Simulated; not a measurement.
Task: Method: Dirac Kohn-Sham, PBE, spin-unpolarised, spherical densities, point nucleus; open shells fill j = l - 1/2 first; computed with a radial shooting solver on a logarithmic mesh with Libxc functionals. Each species is in its NIST ground configuration. Rank Bi4+, Ac4+, Fr4+, U4+, Rn4+, Pb4+, Ra4+, Th4+, At4+, Po4+, Tl4+, Pa4+ by mean radius of the outermost orbital (bohr), largest first.

Result: Fr4+ 2.07, At4+ 2.04, Ra4+ 2.00, Rn4+ 1.96, Bi4+ 1.95, Ac4+ 1.93, Po4+ 1.88, Th4+ 1.86, Pa4+ 1.82, U4+ 1.79, Tl4+ 1.32, Pb4+ 1.28.

Time and hardware: 24 timed runs behind this needed 0.24 to 0.4 s of wall time each (median 0.3 s), on one thread (processor not recorded).
